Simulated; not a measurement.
Polarisabilities and homonuclear dispersion coefficients (atomic units). Code: a radial shooting solver on a logarithmic mesh with Libxc functionals. Model: scalar-relativistic Kohn-Sham, LB94 model potential, spin-polarised, spherical densities, finite nucleus; open shells are filled with parallel spins first (spin-orbit coupling, left out, can overturn this in heavy ions); Fermi nuclear charge, rms radius of each element as measured or else 0.836 A^(1/3) + 0.57 fm. Response by self-consistent Sternheimer equations with the Hartree and adiabatic LDA kernel, the relativistic mass of each level held fixed and spin-orbit coupling left out. For heavy and open-shell atoms this level of theory can miss by tens of per cent. "Uncoupled" leaves out the induced potential. Quadrupole and octupole values are given only where no p, d or f shell is open.

[
 {"species": "Er+", "configuration": "[Xe] 4f12 6s1", "alpha1 (bohr^3)": "47.78", "alpha1, uncoupled": "70.93", "alpha2 (bohr^5)": "-", "alpha3 (bohr^7)": "-", "C6": "350.1", "C8": "-", "recommended alpha1": "-"},
 {"species": "Au3+", "configuration": "[Xe] 4f14 5d8", "alpha1 (bohr^3)": "5.906", "alpha1, uncoupled": "9.365", "alpha2 (bohr^5)": "-", "alpha3 (bohr^7)": "-", "C6": "34.44", "C8": "-", "recommended alpha1": "-"},
 {"species": "Cm", "configuration": "[Rn] 5f7 6d1 7s2", "alpha1 (bohr^3)": "93.92", "alpha1, uncoupled": "174.2", "alpha2 (bohr^5)": "-", "alpha3 (bohr^7)": "-", "C6": "1320", "C8": "-", "recommended alpha1": "144 +/- 25"},
 {"species": "B2+", "configuration": "[He] 2s1", "alpha1 (bohr^3)": "7.229", "alpha1, uncoupled": "8.641", "alpha2 (bohr^5)": "7.806", "alpha3 (bohr^7)": "32.74", "C6": "9.217", "C8": "81.55", "recommended alpha1": "-"},
 {"species": "Xe", "configuration": "[Xe]", "alpha1 (bohr^3)": "27.03", "alpha1, uncoupled": "45.05", "alpha2 (bohr^5)": "201.9", "alpha3 (bohr^7)": "3152", "C6": "284.1", "C8": "11210", "recommended alpha1": "27.32 +/- 0.2"},
 {"species": "I+", "configuration": "[Kr] 4d10 5s2 5p4", "alpha1 (bohr^3)": "19.58", "alpha1, uncoupled": "32.02", "alpha2 (bohr^5)": "-", "alpha3 (bohr^7)": "-", "C6": "166.7", "C8": "-", "recommended alpha1": "-"},
 {"species": "Rn", "configuration": "[Rn]", "alpha1 (bohr^3)": "32.80", "alpha1, uncoupled": "55.84", "alpha2 (bohr^5)": "260.7", "alpha3 (bohr^7)": "4476", "C6": "396.7", "C8": "16470", "recommended alpha1": "35 +/- 2"}
]

Recommended values: Schwerdtfeger and Nagle, table of static dipole polarisabilities (2023 update), measured or computed.

Time and hardware: 7 timed runs behind this took 0.17 to 5.5 s of wall time each (median 1.9 s), on one thread (processor not recorded).
